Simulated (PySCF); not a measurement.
**Structure elucidation problem**

Molecular formula: C₇H₁₀Si. Simulated spectra:

1H NMR (500 MHz, computed): δ 7.20 (m, 1H), 6.87 (d, 1H), 6.11 (m, 1H), 5.96 (m, 1H), 5.41 (m, 1H), 5.21 (m, 1H), 4.54 (m, 2H), 3.24 (d, 2H).

13C{1H} NMR (computed): δ 157.1 (CH), 155.1 (C), 149.5 (CH), 149.3 (CH), 133.2 (CH), 120.5 (CH2), 45.8 (CH2).

Computational details: structure optimised with GFN2-xTB, NMR shieldings at PBE0/pcSseg-1/GIAO, in PySCF 2.14 (rapidly exchanging positions averaged, no solvent model, no relativistic terms, one computed conformer).

Chemical shifts δ = σref − σ; TMS for 1H (σ = 31.72 ppm), 13C (σ = 186.93 ppm), all at this level.

**Question.** Choose the structure that fits.
A. C#CC(C)(C#C)[SiH2]C
B. C=CCC1=CC=C[SiH2]1
C. CC#CC1=C[SiH2][C@H]1C
D. C#C[C@@]1(C=C)[SiH2][C@@H]1C
E. C=C(C)C1=CC=C[SiH2]1

**Answer.** B. 

1. The formula gives 4 degrees of unsaturation (1 ring in the answer).
2. 7 carbon signals for 7 carbons: no two carbons are equivalent.
3. Carbon types of the structure: 1 × C, 4 × CH, 2 × CH2, leaving 2 H on heteroatoms.
4. δC 157.1, 149.5, 149.3, 133.2: alkene CH; the olefinic region.
5. δC 155.1: fully substituted alkene carbon; an sp2 carbon of a C=C bond.
6. δC 120.5: terminal =CH2 carbon; as expected for a trigonal carbon in a double bond.
7. δC 45.8: allylic sp3 CH2; aliphatic region, no heteroatom directly attached.
8. δH 7.20, 6.87, 6.11, 5.96: hydrogen on an alkene CH; olefinic region.

The others: C#C[C@@]1(C=C)[SiH2][C@@H]1C has carbons computed at 140.8, 119.6, 91.3, 77.4, 26.0, 23.8, 15.8, with a different DEPT pattern; C=C(C)C1=CC=C[SiH2]1 would give 7 signals for carbon-bound and other non-exchanging H, not 8; C#CC(C)(C#C)[SiH2]C would give 5 carbon signals, not 7; CC#CC1=C[SiH2][C@H]1C would give 6 signals for carbon-bound and other non-exchanging H, not 8.

Shifts are as computed. Against solution values, carbons near 30 ppm lie about +3 ppm off and those near 130 ppm about +5 ppm. Of 1211 compounds with measured shifts, 218 miss one by over three times the rms of a fit or turn the order of signals round; such compounds aren't used in these exercises. Multiplicities follow the n + 1 count of equivalent neighbours, as no J values were calculated; m marks all less simple cases, F and P coupling included.

Cost: 5 timed runs behind this (PBE0/pcSseg-1 NMR shielding; inputs of 18 atoms) took 52 s to 2.3 min of wall time each (median 61 s), on one thread of Arm Neoverse N1 or Intel Xeon at 2.5 GHz. The hosts were shared with other jobs.
